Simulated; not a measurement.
The input:
Input:
```yaml
crystal:
  periodic: [false, false, false]
  atoms:
    - {symbol: Si, position_ang: [0.86135093, -0.21951955, 0.44274278]}
    - {symbol: H, position_ang: [2.20871354, -0.51186238, -0.05259738]}
    - {symbol: Cl, position_ang: [-0.83927215, 0.21089035, -0.36151774]}
basis:
  gaussian:
    orbitals: 6-31G
total_charge: 1
magnetization: {spin_polarized: true, initial_magnetization: 1}
correlation: {method: ccsd}
```

Q: Predict the SCF-reference <S^2> from CCSD/6-31G.

A: 0.757

Q: What is the computed total energy (CCSD/6-31G)?

A: -748.6693 Eh

Q: Give the coupled-cluster correlation energy (without the perturbative part) at the level CCSD/6-31G.

A: -0.0929 Eh
